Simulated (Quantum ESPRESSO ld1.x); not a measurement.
Values are calculated unless marked as measured or tabulated.
All-electron atom: Te+ in [Kr] 4d10 5s2 5p3.

Code: ld1.x of Quantum ESPRESSO 7.5. Model: Dirac Kohn-Sham, PBE, spin-unpolarised, spherical densities, point nucleus; open shells are shared between the two j in proportion to 2j + 1; speed of light set to 205.554 atomic units (1.5 times the physical value, a model run).

Energy parts (eV):
part                   energy
total                 -182085
kinetic                186402
electron-nucleus      -436114
Hartree                 72328
exchange-correlation    -4701

Orbitals (lengths in bohr, moments of r in powers of bohr):
orbital,occ.,eigenvalue (eV),<1/r>,<r^4>,small-component weight
1s1/2,2,-30920.7,53.18,3.111e-06,1.59e-02
2s1/2,2,-4683.37,12.27,0.0005452,3.37e-03
2p1/2,2,-4392.39,12.27,0.0003528,3.38e-03
2p3/2,4,-4276.45,11.87,0.0003803,3.31e-03
3s1/2,2,-937.907,4.419,0.02341,9.89e-04
3p1/2,2,-817.160,4.337,0.02250,9.64e-04
3p3/2,4,-795.647,4.240,0.02385,9.44e-04
3d3/2,4,-576.295,4.099,0.01968,8.93e-04
3d5/2,6,-571.537,4.072,0.02005,8.87e-04
4s1/2,2,-166.237,1.777,0.7037,2.76e-04
4p1/2,2,-124.706,1.669,0.8981,2.49e-04
4p3/2,4,-120.630,1.637,0.9543,2.43e-04
4d3/2,4,-52.1780,1.379,2.068,1.81e-04
4d5/2,6,-51.5209,1.371,2.116,1.79e-04
5s1/2,2,-22.6887,0.6232,36.10,4.51e-05
5p1/2,1,-13.9573,0.5199,76.40,3.16e-05
5p3/2,2,-13.5665,0.5102,81.70,3.06e-05

The highest occupied level is 5p3/2 at -13.567 eV. The density falls to 0.001 e/bohr^3 at r = 4.27 bohr.

Time and hardware: the run behind this took 1.4 s on one thread of Intel Xeon at 2.6 GHz. The host was shared with other jobs.
